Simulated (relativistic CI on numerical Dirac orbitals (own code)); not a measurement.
**One change at a time: U5+**

Base calculation: Dirac-Coulomb-Breit CI, KLI orbitals optimised for each configuration, model QED (radiative potential, 1s self-energy scaled to tabulated hydrogen-like ionisation energies), valence Slater integrals scaled by 0.85, P86 correlation energy added to each configuration.

Configuration list (outside the closed core [Xe] 4f14 5d10): 5f 6s2 6p6, 6s2 6p6 6d, 6s2 6p6 7s, 5f 6s2 6p5 6d, 5f2 6s2 6p5, 6s2 6p6 5g, 6s2 6p6 7p, 5f 6s2 6p5 6f, 6s2 6p6 7d, 6s2 6p6 8s, 6s2 6p6 6f, 5f 6s2 6p5 7s, 5f 6s 6p6 6d, 6s2 6p6 8p. Double excitations out of closed p, d and f shells are left out; levels of such configurations are missing from the list, as are those of other unlisted configurations, and high levels can miss mixing partners.

The lowest level and the first level of each name with at least 55 % of one term (blank where a level has no safe partner in the second run):

```csv
Level,Base (cm⁻¹),Shift (cm⁻¹)
5f 6s2 6p6 2F°_5/2,0.0,0.0
5f 6s2 6p6 2F°_7/2,7118.9,0.0
6s2 6p6 6d 2D_3/2,88158.3,+77.7
6s2 6p6 6d 2D_5/2,96820.4,+78.0
5f2 6s2 6p5 4G°_5/2,106428.6,-343.7
5f2 6s2 6p5 4G°_7/2,110579.6,-343.8
5f2 6s2 6p5 4G°_9/2,115653.4,-343.9
5f2 6s2 6p5 4D°_1/2,119668.7,-344.1
5f2 6s2 6p5 4I°_13/2,119676.9,-344.2
5f2 6s2 6p5 4G°_11/2,120803.3,-344.1
5f2 6s2 6p5 4I°_15/2,122365.6,-344.2
5f2 6s2 6p5 2H°_11/2,129146.6,-344.2
5f2 6s2 6p5 4H°_13/2,133428.7,-344.1
5f2 6s2 6p5 2K°_15/2,135957.7,-344.9
5f2 6s2 6p5 2F°_7/2,142127.4,-343.9
6s2 6p6 7s 2S_1/2,143518.2,-109.9
5f2 6s2 6p5 2I°_13/2,148763.4,-344.9
5f 6s2 6p5 6d 4G_5/2,181721.5,-313.8
5f 6s2 6p5 6d 4G_7/2,187968.5,-313.8
5f 6s2 6p5 6d 4F_3/2,190752.4,-313.5
5f 6s2 6p5 6d 4D_1/2,190995.8,-313.7
5f 6s2 6p5 6d 4G_9/2,194830.5,-313.8
```

At this charge configurations can still be misplaced by up to about 7 % of their energy. Levels and lines within the n = 5 or 6 shells can be off by up to 10 % or somewhat more, and those that change n by about 2 %, since core polarisation is missing. 6 of the 6 excited levels that our extract of the measured tables holds in this range could be paired (the sources list more); they are missed by 2147 cm⁻¹ on average and 3690 at most, and levels without a partner can miss by more. Levels that differ in their count of f electrons can be misplaced by several ten thousand cm⁻¹, since the correlation energy of f electrons is missing or only estimated; rates across such gaps can be off by orders of magnitude.

(1) One thing was changed in a second run, which moved the levels as shown. Which?
A. Breit term removed
B. QED terms removed
C. Slater integrals left unscaled
D. self-excluded LDA correlation estimate
E. non-relativistic limit
F. configuration mixing switched off

## Answers

(1) D. Self-excluded LDA correlation estimate. A correlation estimate moves all levels of a configuration together before mixing; mixed levels move by a weighted share.

LS names give the leading component of a level, which can be under half, so a name can repeat, a term be missing and a line seem to break the LS rules.

Two timed runs behind this needed 2.4 s of wall time each, on one thread of Intel Xeon Platinum 8488C (Sapphire Rapids). The hosts were shared, so the times are rough.
